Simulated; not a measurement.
Reactions of CH$_{8}$N$_{2}$Si, SMILES `NC[SiH2]N`.

Program: an electronic-structure code. Geometries: PBE0-D4/def2-TZVP. ΔE: electronic, gas phase. CBS: MP2 limit from def2 TZ/QZ plus the TZ coupled-cluster correction, frozen cores. This one scheme is used for every species, atoms too. Functionals use def2-TZVPP. B3LYP here is the variant with VWN-RPA as its local correlation; programs differ in this. Open shells (•) are unrestricted, without spin–orbit coupling. Spin–orbit coupling would lower the free atoms: a little for C, Si. Each species was taken in one conformer, which may not be the lowest.

```tsv
reaction	B3LYP-D4 (eV)	HF/CBS(def2) (eV)	ωB97X-V (eV)
`NC[SiH2]N` + `C[SiH](N)BF` → `NC[SiH2]BF` + `C[SiH](N)N`	-0.19	-0.20	-0.19
`NC[SiH2]N` + H₂O → `NC[SiH2]O` + NH₃	-0.49	-0.53	-0.49
`NC[SiH2]N` → `[CH2]` (triplet) + `N[SiH2]N`	3.30	1.75	3.50
`NC[SiH2]N` + `BF` → `NC[SiH2]BF` + NH₃	0.82	0.98	0.80
`NC[SiH2]N` → C• + 8 H• + 2 N• + Si•	42.91	30.22	42.97
`NC[SiH2]N` + `[SiH3]Cl` → `NC[SiH2]Cl` + `N[SiH3]`	-0.03	-0.03	-0.02
`NC[SiH2]N` + CH₃NH₂ → `CNCN` + `N[SiH3]`	0.35	0.29	0.34
`NC[SiH2]N` + HCl → `N[SiH2]CCl` + NH₃	-0.24	-0.23	-0.21
`NC[SiH2]N` + `CCNCF` → `NC[SiH2]F` + `CCNCN`	-0.65	-0.78	-0.66
`NC[SiH2]N` + `FC1[SiH2]C1=S` → `NC[SiH](N)F` + `S=C1C[SiH2]1`	-2.69	-2.95	-2.75
```

Task: Give the CCSD(T)/CBS values in the same order. (An estimate is asked.)

Result: The calculation gave: -0.21, -0.46, 3.34, 0.82, 42.75, -0.02, 0.38, -0.25, -0.75, -2.85 eV.

Largest T1 diagnostic: 0.017, for `FC1[SiH2]C1=S`.

Wall-clock times of runs on species here (2 to 15 atoms): PBE0-D4/def2-TZVPP single point (23 runs), 0.2 to 13 s each; wB97X-V/def2-TZVPP single point (23 runs), 0.5 to 28 s each; PBE0-D4/def2-TZVP relaxation (23 runs), 0.65 s to 5.1 min each; PBE0-D4/def2-TZVP vibrational analysis (19 runs), 0.8 s to 8.4 min each. They ran on 2 to 4 threads of various AMD EPYC, Arm Neoverse and Intel Xeon processors (where recorded). Some hosts were shared, and the program was a development build.
